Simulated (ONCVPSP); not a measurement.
# Configuration tests for berkelium (Bk) (ONCV)

```json
{
 "Element": "Bk",
 "Generator": "ONCVPSP 4.0.1",
 "Type": "optimised norm-conserving Vanderbilt (ONCV)",
 "Functional": "PBE",
 "Relativity": "scalar-relativistic",
 "Frozen core": "[Xe] 4f14 5d10",
 "Valence charge": "19",
 "Reference configuration": "5f9 6s2 6p6 7s2",
 "Partial waves": "6s+7s: rc 2.60 bohr, ncon 3, nbas 6, qcut 3.9 1/bohr, 2 projectors; 6p: rc 2.45 bohr, ncon 4, nbas 7, qcut 5.4 1/bohr, 1 projector; d scattering state at 0.43 Ha: rc 2.70 bohr, ncon 4, nbas 8, qcut 4.1 1/bohr, 2 projectors, debl 0.9 Ha; 5f: rc 1.00 bohr, ncon 3, nbas 8, qcut 10 1/bohr, local",
 "Local potential": "the f channel",
 "Core correction": "Teter function, fcfact 4.5, rcfact 1.25"
}
```

In the d channel the program set the typed energies aside and used 0.050, 0.950 Ha.

Energies are relative to the spin-unpolarised reference configuration 5f9 6s2 6p6 7s2; without spin polarisation the order of configurations can differ from experiment. Not all tests gave a result: 1 of 4 tests not solved or not reliable.

```csv
valence configuration,charge,ΔE all-electron (eV),error AE − PS (meV)
5f9 6s2 6p6 7s1,+1,6.525,-4.6
5f9 6s2 6p6 7s0,+2,18.704,-13
5f9 6s2 6p6 6d0.5 7s1.5,0,1.521,-3.3
```

Levels in the configuration 5f9 6s2 6p6 7s1:

```tsv
level	all-electron (eV)	pseudo (eV)
5f	-10.091	-10.104
6s	-61.023	-61.015
6p	-30.293	-30.284
7s	-9.246	-9.245
```

Note: ghosts flagged at negative energy: s at -417.3 eV, p at -125.9 eV; GHOST(+) flagged for d at 44.1 eV, s at 56.2 eV. A true bound ghost makes a file unfit for plane-wave use.

The ONCVPSP run behind this took 7.2 s of wall time on one thread (processor not recorded).
